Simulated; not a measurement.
Results of a calculation; reference values are marked as such.
Species: neutral oganesson. Configuration: [Rn] 5f14 6d8 7s2 7p6 7d2 (a chosen configuration; the ground configuration is not known).

Level of theory: scalar-relativistic Kohn-Sham, revPBE, spin-polarised, spherical densities, finite nucleus; open shells are filled with parallel spins first (spin-orbit coupling, left out, can overturn this in heavy ions); Fermi nuclear charge, rms radius 6.14 fm (estimated from 0.836 A^(1/3) + 0.57 fm) (a radial shooting solver on a logarithmic mesh with Libxc functionals).

Energy parts (eV):
| part | energy |
|---|---|
| total | -1473638.37 |
| kinetic | 2056565.29 |
| electron-nucleus | -4020075.06 |
| Hartree | 510459.56 |
| exchange-correlation | -20588.17 |

Orbitals (lengths in bohr, moments of r in powers of bohr; r(90%) holds 90 % of the orbital's charge):
\begin{tabular}{lrrrrr}
orbital & occ. & eigenvalue (eV) & <1/r> & r(90%) & <r^4> \\ \hline
1s down & 1 & -222714.1 & 217.3 & 0.0170 & 4.362e-08 \\
1s up & 1 & -222714.1 & 217.3 & 0.0170 & 4.362e-08 \\
2s up & 1 & -46646.34 & 51.20 & 0.0591 & 5.091e-06 \\
2s down & 1 & -46646.20 & 51.20 & 0.0591 & 5.091e-06 \\
2p up & 3 & -33555.12 & 33.78 & 0.0640 & 7.048e-06 \\
2p down & 3 & -33554.98 & 33.78 & 0.0640 & 7.048e-06 \\
3s up & 1 & -12691.11 & 17.90 & 0.145 & 0.0001844 \\
3s down & 1 & -12691.04 & 17.90 & 0.145 & 0.0001844 \\
3p up & 3 & -9225.619 & 13.26 & 0.164 & 0.0003032 \\
3p down & 3 & -9225.552 & 13.26 & 0.164 & 0.0003032 \\
3d up & 5 & -7358.292 & 11.78 & 0.157 & 0.0002504 \\
3d down & 5 & -7358.180 & 11.78 & 0.157 & 0.0002504 \\
4s up & 1 & -3750.770 & 7.769 & 0.298 & 0.003416 \\
4s down & 1 & -3750.639 & 7.769 & 0.298 & 0.003416 \\
4p up & 3 & -2632.473 & 6.068 & 0.343 & 0.006018 \\
4p down & 3 & -2632.364 & 6.068 & 0.343 & 0.006018 \\
4d up & 5 & -1924.019 & 5.390 & 0.363 & 0.007367 \\
4d down & 5 & -1923.889 & 5.390 & 0.363 & 0.007366 \\
4f up & 7 & -1296.804 & 5.008 & 0.353 & 0.006469 \\
4f down & 7 & -1296.677 & 5.008 & 0.353 & 0.006468 \\
5s up & 1 & -1050.152 & 3.700 & 0.571 & 0.04732 \\
5s down & 1 & -1049.871 & 3.700 & 0.571 & 0.04732 \\
5p up & 3 & -672.6942 & 2.939 & 0.675 & 0.09167 \\
5p down & 3 & -672.4521 & 2.938 & 0.675 & 0.09166 \\
5d up & 5 & -408.9238 & 2.520 & 0.767 & 0.1513 \\
5d down & 5 & -408.6899 & 2.520 & 0.767 & 0.1510 \\
6s up & 1 & -238.4997 & 1.744 & 1.12 & 0.7005 \\
6s down & 1 & -237.7246 & 1.748 & 1.12 & 0.6954 \\
5f up & 7 & -171.9158 & 2.115 & 0.907 & 0.2910 \\
5f down & 7 & -171.5683 & 2.117 & 0.905 & 0.2887 \\
6p up & 3 & -128.0600 & 1.342 & 1.40 & 1.684 \\
6p down & 3 & -126.6594 & 1.345 & 1.39 & 1.679 \\
6d up & 5 & -50.3595 & 1.031 & 1.81 & 4.733 \\
6d down & 3 & -48.8071 & 1.029 & 1.82 & 4.821 \\
7s up & 1 & -38.6071 & 0.7672 & 2.41 & 14.95 \\
7s down & 1 & -37.6379 & 0.7610 & 2.42 & 15.19 \\
7p up & 3 & -14.2150 & 0.5327 & 3.44 & 61.25 \\
7p down & 3 & -13.5760 & 0.5339 & 3.41 & 59.90 \\
7d up & 2 & -1.2885 & 0.2584 & 7.87 & 1748 \\
\end{tabular}

The highest occupied level is 7d up at -1.289 eV. The electron density at the nucleus is 7.191e+07 e/bohr^3 (large components only). Summed over all electrons, <r^2> = 139.5 bohr^2, which gives a Langevin (diamagnetic) susceptibility term of -111 x 10^-6 cm^3/mol.

The calculation behind this took 0.4 s of wall time on one thread (processor not recorded).
